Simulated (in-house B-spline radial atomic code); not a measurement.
Whole-atom quantities along the 108-electron series, configuration [Rn] 5f14 6d6 7s2. Computed with a B-spline radial code for spherical atoms: non-relativistic Hartree-Fock, average of the configuration, point nuclei.

For ions that NIST doesn't list, the configuration is carried over from the isoelectronic series.

This level leaves out relativity, spin-orbit splitting included, which matters for heavy ions.

| ion | Z | E/Z² (Eh) | Σ<r²> (bohr²) | n(0)/Z³ (bohr⁻³) | Lamb diamagnetic shielding (ppm) | repulsion over attraction |
| --- | --- | --- | --- | --- | --- | --- |
| Hs | 108 | -3.2197 | 97.995 | 0.72555 | 14640.1 | 0.15681 |
| Mt+ | 109 | -3.2307 | 81.491 | 0.72578 | 14817.3 | 0.15629 |
| Ds2+ | 110 | -3.2416 | 71.642 | 0.72601 | 14993.7 | 0.15572 |
| Rg3+ | 111 | ? | ? | ? | ? | ? |
| Cn4+ | 112 | -3.2631 | 59.139 | 0.72646 | 15345.1 | 0.15449 |
| Fl6+ | 114 | -3.2842 | 50.937 | 0.7269 | 15695.4 | 0.15316 |
| Mc7+ | 115 | -3.2946 | 47.716 | 0.72712 | 15870.2 | 0.15248 |
| Lv8+ | 116 | ? | ? | ? | ? | ? |
| Ts9+ | 117 | ? | ? | ? | ? | ? |
| Og10+ | 118 | -3.325 | 40.182 | 0.72775 | 16393.6 | 0.15036 |

Task: Fill in the row of Rg3+.

Result: E/Z² (Eh): -3.2524; Σ<r²> (bohr²): 64.604; n(0)/Z³ (bohr⁻³): 0.72624; Lamb diamagnetic shielding (ppm): 15169.6; repulsion over attraction: 0.15512.

Task: Fill in the row of Lv8+.

Result: E/Z² (Eh): -3.3048; Σ<r²> (bohr²): 44.901; n(0)/Z³ (bohr⁻³): 0.72733; Lamb diamagnetic shielding (ppm): 16044.8; repulsion over attraction: 0.15178.

Task: Fill in the row of Ts9+.

Result: E/Z² (Eh): -3.315; Σ<r²> (bohr²): 42.41; n(0)/Z³ (bohr⁻³): 0.72754; Lamb diamagnetic shielding (ppm): 16219.3; repulsion over attraction: 0.15107.

Task: With what power of Z does the column «Σ<r²> (bohr²)» change over this range?

Result: A fit of the logarithm of its size against log Z from Z = 108 to 118 has slope -9.49. Unscreened non-relativistic hydrogenic orbitals would give -2.

Timing: 10 timed runs behind this needed 0.11 to 0.2 s of wall time each (median 0.15 s), on one thread (processor not recorded).
